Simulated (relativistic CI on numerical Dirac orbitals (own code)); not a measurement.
Computed by Dirac-Coulomb-Breit CI, orbitals from a KLI potential per configuration, QED by a radiative potential, unscaled Slater integrals (own radial code, finite nucleus).

The strongest absorption lines from the ground level of an ion, among the configurations computed and to levels below about 749 eV (vacuum wavelength in Å, gf): 24.044 (0.059), 24.549 (0.78), 24.888 (0.033), 25.300 (0.00017), 33.314 (0.00077), 70.169 (2), 168.95 (0.26).

Which ion is it?
A. Cm32+
B. Cm34+
C. No40+
D. Es37+

B. Cm34+ has 62 electrons and the ground level 4f¹⁴5s² ¹S0; the strongest line goes to 4f¹⁴5s5p ¹P°1. The pattern of lines fixes the number of electrons, and along that sequence the line energies rise steadily with the charge (about as its square where n changes within one kind of shell, about linearly where n is kept but much faster in heavy ions where fine structure, which grows about as Z⁴, sets the gap, and irregularly where shells cross), which fixes Z. Configurations outside the model, such as inner-shell arrays, can give stronger lines. At this charge energies of transitions that change n are usually good to better than 1 %, and those within a shell (Δn = 0) to a few per cent.

LS names give the leading component of a level, which can be under half, so a name can repeat, a term be missing and a line seem to break the LS rules.

Time and hardware: the calculation behind this took 4.5 s on one thread of Arm Neoverse N1. The host was shared with other jobs.
